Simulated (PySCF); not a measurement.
Constitutional and geometric isomers with formula CH4S3. Isolated molecules, 0 K electronic values unless said otherwise. One relaxed conformer stands for each flexible species; it need not be the lowest. Strings in code marks are SMILES.

The T1 excitation (TDA) from two functionals at the same geometries (B3LYP-D3(BJ)/def2-TZVP), both in PySCF: PBE-D3(BJ)/def2-TZVP and ωB97X-D3(BJ)/def2-TZVP. Excitations are Tamm–Dancoff values on a coarser integration grid. The basis has no diffuse functions, so Rydberg states are missing or too high.

```
species                                             PBE-D3(BJ)/def2-TZVP (eV)  ωB97X-D3(BJ)/def2-TZVP (eV)
--------------------------------------------------  -------------------------  ---------------------------
`SC(S)S`                                                                 3.24                         4.19
`SCSS`                                                                   3.63                         4.29
`CSSS` (C–S–S–S torsion 83°, S–S–S–H torsion -91°)                       3.41                         4.05
```

Over these rows, drawn at random from the members with no instability flagged (it was tested for open shells, ions and some series alone), PBE minus ωB97X-D3(BJ): mean -0.75 eV, from -0.95 eV to -0.64 eV.
